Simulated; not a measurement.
## Four-centre ligand exchange

Start structure (CH$_{6}$F$_{2}$OSi, closed shell), relaxed at PBE0-D4/def2-TZVP:

Si1  (-0.538, 0.840, 1.289)
O2  (0.090, 0.012, 0.063)
C3  (-0.526, -0.316, -1.169)
F4  (-0.983, 2.290, 0.827)
F5  (-1.858, 0.145, 1.827)
H6  (0.456, 0.933, 2.359)
H7  (2.400, -1.147, -0.227)
H8  (2.989, -1.531, -0.481)
H9  (0.188, -0.893, -1.756)
H10  (-1.423, -0.920, -1.008)
H11  (-0.795, 0.587, -1.723)
(Å)

The step: CH₄F₂OSi ([CH3][O][SiH]([F])[F]) + H₂ → SiH₂F₂ ([F][SiH2][F]) + CH₄O ([CH3][OH]); bonds formed: Si1–H8, O2–H7; bonds broken: Si1–O2, H7–H8. Basis: def2-TZVPP and def2-QZVPP; cores frozen in the correlated methods. Extrapolation: Hartree–Fock as exp(−7.88 √X), correlation as X^−2.97. Energies below are by CCSD(T) at an estimated basis limit (MP2 extrapolated from triple and quadruple zeta, plus CCSD(T) − MP2 in triple zeta).

(1) What are the electronic barrier and the energy of the step, from the start structure to the end structure? (An estimate is asked for; the value comes from the calculation.)

T1 diagnostic: at most 0.012.

Results:

(1) The calculation gives: Barrier 2.316 eV; step energy 0.959 eV (uphill); reverse barrier, their difference, 1.356 eV. Barrier and step energy count from the start structure, the reverse barrier from the end structure.

The saddle point: One imaginary mode of 1242i cm⁻¹.
```json
{"pair": "Si1–H8", "start (Å)": "4.60", "saddle (Å)": "1.72", "end (Å)": "1.47"}
{"pair": "O2–H7", "start (Å)": "2.60", "saddle (Å)": "1.12", "end (Å)": "0.96"}
{"pair": "Si1–O2", "start (Å)": "1.61", "saddle (Å)": "1.78", "end (Å)": "2.90"}
{"pair": "H7–H8", "start (Å)": "0.75", "saddle (Å)": "1.15", "end (Å)": "3.22"}
```

Zero-point energy (harmonic, PBE0-D4): ZPE is 1.893 eV at the start and 1.969 eV at the saddle, so the barrier goes from 2.316 to 2.391 eV.

Labels in which every atom is bracketed show which atoms are joined, not bond orders.

For scale, one of the runs: CCSD(T)/def2-TZVPP, 250 basis functions, launched by `dft run in.yaml --threads 8 --pin off --events-out ev --progress --plain --max-ram 19148MiB`. Hardware: 8 CPU threads of an Arm Neoverse V1, shared host. Wall time 110 s; peak host memory 5.7 GiB.
